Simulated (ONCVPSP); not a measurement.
# Building the ONCV potential for bismuth (Bi) (LDA (Perdew-Wang 92), scalar-relativistic).

Bi (Z = 83), optimised norm-conserving Vanderbilt (ONCV), made with ONCVPSP 4.0.1 (LDA (Perdew-Wang 92), scalar-relativistic). Core [Xe] 4f14 5d10, reference 6s2 6p3. Waves: 6s: rc 1.80 bohr, ncon 4, nbas 7, qcut 4 1/bohr, 2 projectors, debl 0.7 Ha; 6p: rc 2.55 bohr, ncon 3, nbas 7, qcut 3.5 1/bohr, 2 projectors, debl 3.1 Ha. Local part: polynomial inside 1.15 bohr (lpopt 1, dvloc0 0 Ha). Core correction: Teter function, fcfact 3.75, rcfact 1.4.

Is a potential produced?

No. ONCVPSP 4.0.1 stopped with "ERROR pspot: first pseudo wave function has node, program will stop": the optimised pseudo-wave of the first projector has a node, so the radial equation cannot be inverted for a potential. It happened in the s channel.

Timing: the ONCVPSP run behind this lasted 0.44 s of wall time on one thread (processor not recorded).
